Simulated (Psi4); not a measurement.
A dimer, F6Se ··· HCl (SMILES F[Se](F)(F)(F)(F)F and Cl); the first 7 atoms form monomer A.

```
9

F      0.7747    -0.4944    -1.4361
Se     0.0000     0.0000     0.0000
F      1.3569    -0.4970     0.9042
F     -0.6799    -1.5544     0.1670
F     -1.3569     0.4972    -0.9039
F      0.6802     1.5544    -0.1673
F     -0.7750     0.4943     1.4360
Cl    -3.3039    -0.6646     0.8195
H     -4.5260    -0.9574     1.0728
```

### Question
What interaction energy does SAPT0/jun-cc-pVDZ, frozen core in Psi4 give, and which attractive term is the largest?

### Answer
Total 5.38 kcal/mol: electrostatics -2.50, exchange 10.84, induction -0.51, dispersion -2.45. The most attractive term is electrostatics.
